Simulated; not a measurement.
```yaml
crystal:
  periodic: [false, false, false]
  atoms:
    - {symbol: B, position_ang: [1.578079, -0.200316, 1.197450]}
    - {symbol: C, position_ang: [1.265388, 0.105571, 2.611345]}
    - {symbol: H, position_ang: [0.361597, -0.159204, 3.053885]}
    - {symbol: H, position_ang: [1.883350, 1.067371, 3.069502]}
    - {symbol: H, position_ang: [1.867528, -0.833048, 2.986621]}
    - {symbol: C, position_ang: [3.008512, -0.019426, 0.512061]}
    - {symbol: H, position_ang: [2.949963, 0.064404, -0.810417]}
    - {symbol: H, position_ang: [3.620812, -0.873758, 0.770535]}
    - {symbol: H, position_ang: [3.546033, 0.841911, 0.842787]}
    - {symbol: O, position_ang: [0.803978, 1.134713, 0.574381]}
    - {symbol: C, position_ang: [-0.296511, 0.750609, -0.209118]}
    - {symbol: C, position_ang: [-1.227560, 1.522147, -0.851193]}
    - {symbol: C, position_ang: [-2.262098, 1.334764, -1.748775]}
    - {symbol: C, position_ang: [-2.730771, -0.050914, -1.946921]}
    - {symbol: C, position_ang: [-2.199333, -1.301710, -1.709456]}
    - {symbol: C, position_ang: [-1.138638, -1.500451, -0.819710]}
    - {symbol: C, position_ang: [-0.198915, -0.757843, -0.176298]}
    - {symbol: O, position_ang: [0.738055, -1.157848, 0.487793]}
    - {symbol: H, position_ang: [-1.004483, 2.650076, -0.786827]}
    - {symbol: H, position_ang: [-2.938160, 2.271395, -2.112642]}
    - {symbol: H, position_ang: [-3.768336, 0.063696, -2.590816]}
    - {symbol: H, position_ang: [-2.766017, -2.034211, -1.933062]}
    - {symbol: H, position_ang: [-0.977856, -2.641631, -0.632157]}
basis:
  gaussian: {orbitals: STO-3G}
hamiltonian: {xc: {name: HSE06}, dispersion: d4}
output: {forces: true}
```

```sh
$ dft run in.yaml --threads 4 --pin off --events-out ev --progress --plain --max-ram 6963MiB
```

Shortened log:

```
Functional definition: HSE06
1025 factors; integrals over basis functions are off by at most 8.9e-5 eV
132 factors; integrals over basis functions are off by at most 1.9e-7 eV
mean field evaluation 1: about -14080.9409 eV, gradient 2.7e1 eV
mean field evaluation 2: about -14062.0577 eV, gradient 8.4e1 eV
mean field evaluation 4: about -14083.2011 eV, gradient 5.4e0 eV
mean field evaluation 8: about -14083.1711 eV, gradient 6.1e-1 eV
mean field evaluation 16: about -14083.1726 eV, gradient 7.2e-4 eV
mean field -14083.17258191 eV, -517.5470464680 hartree, gradient 5.1e-5 eV, S^2 0.000000; 0 other end points of the search recorded, 0 dependent functions left out
reference -14083.17261915 eV, -517.5470478365 hartree; 43, 43 occupied and 28, 28 virtual orbitals, 1025 factors
Total energy: -14083.73395076 eV, -517.5676763927 hartree
Atom 0 at     1.578079    -0.200316     1.197450 Å, force    -1.632675     4.845318    -5.568539 eV/Å
Atom 1 at     1.265388     0.105571     2.611345 Å, force     6.978424    -1.304131     5.531215 eV/Å
Atom 2 at     0.361597    -0.159204     3.053885 Å, force    -2.874287     0.661762     0.640411 eV/Å
Atom 3 at     1.883350     1.067371     3.069502 Å, force    -2.576321    -3.137769    -1.456539 eV/Å
Atom 4 at     1.867528    -0.833048     2.986621 Å, force    -0.518905     1.937376     0.627610 eV/Å
Atom 5 at     3.008512    -0.019426     0.512061 Å, force    -0.473748    -1.144596    -4.813763 eV/Å
Atom 6 at     2.949963     0.064404    -0.810417 Å, force     0.131695    -0.492522     5.444738 eV/Å
Atom 7 at     3.620812    -0.873758     0.770535 Å, force     0.709716    -0.628219    -0.298845 eV/Å
Atom 8 at     3.546033     0.841911     0.842787 Å, force     0.394407     1.196007     0.418088 eV/Å
Atom 9 at     0.803978     1.134713     0.574381 Å, force    -3.318146     0.887174    -2.846422 eV/Å
Atom 10 at    -0.296511     0.750609    -0.209118 Å, force     5.663414    -2.656265     3.726268 eV/Å
Atom 11 at    -1.227560     1.522147    -0.851193 Å, force    -0.145158     6.622224    -1.529282 eV/Å
Atom 12 at    -2.262098     1.334764    -1.748775 Å, force    -1.997511    -1.945720     0.704042 eV/Å
Atom 13 at    -2.730771    -0.050914    -1.946921 Å, force    -4.632272     4.057101    -4.421755 eV/Å
Atom 14 at    -2.199333    -1.301710    -1.709456 Å, force     4.609268     8.599320     3.749025 eV/Å
Atom 15 at    -1.138638    -1.500451    -0.819710 Å, force    -0.450168    -7.119061    -0.815061 eV/Å
Atom 16 at    -0.198915    -0.757843    -0.176298 Å, force    -6.145810     6.160824    -4.250967 eV/Å
Atom 17 at     0.738055    -1.157848     0.487793 Å, force     6.063886    -5.668130     4.606030 eV/Å
Atom 18 at    -1.004483     2.650076    -0.786827 Å, force    -0.073983    -1.723420     0.498928 eV/Å
Atom 19 at    -2.938160     2.271395    -2.112642 Å, force     2.162734    -2.894742     0.904330 eV/Å
Atom 20 at    -3.768336     0.063696    -2.590816 Å, force     3.120546    -1.284704     1.848534 eV/Å
Atom 21 at    -2.766017    -2.034211    -1.933062 Å, force    -4.818713    -7.178082    -2.354029 eV/Å
Atom 22 at    -0.977856    -2.641631    -0.632157 Å, force    -0.176395     2.210257    -0.344020 eV/Å
Dipole moment:    -0.602868    -0.006676    -0.345791 e Å
```

Hardware: 4 threads of Arm Neoverse V1 on a shared host. Wall time 3.1 s.

HSE06 is defined as in plane-wave codes, on full-range PBE exchange.
